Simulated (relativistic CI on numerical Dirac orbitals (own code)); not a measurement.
Computed by Dirac-Coulomb-Breit CI, orbitals from a KLI potential per configuration, a model potential for QED, unscaled Slater integrals (own radial code, finite nucleus).

The strongest absorption lines from the ground level of an ion, among the configurations computed and to levels below about 1910 eV (vacuum wavelength in Å, gf): 15.147 (0.01), 15.237 (0.012), 15.311 (0.0031), 19.088 (1.6), 19.538 (0.014), 19.577 (1.7), 20.335 (0.012), 21.063 (0.42).

Which ion is it?
A. Es⁷⁵⁺
B. Ac⁶⁵⁺
C. Ac⁶³⁺
D. Au⁵⁵⁺

B. Ac⁶⁵⁺ has 24 electrons and the ground level 3s²3p⁶3d⁶ ³F4; the strongest line goes to 3s²3p⁵3d⁷ ³F°4. The pattern of lines fixes the number of electrons, and along that sequence the line energies rise steadily with the charge (about as its square where n changes within one kind of shell, about linearly where n is kept but much faster in heavy ions where fine structure, which grows about as Z⁴, sets the gap, and irregularly where shells cross), which fixes Z. Configurations outside the model, such as inner-shell arrays, can give stronger lines. At this charge energies of transitions that change n are usually good to better than 1 %, and those within a shell (Δn = 0) to a few per cent.

LS names give the leading component of a level, which can be under half, so a name can repeat, a term be missing and a line seem to break the LS rules.

Cost: the calculation behind this took 1.4 s on one thread (processor not recorded).
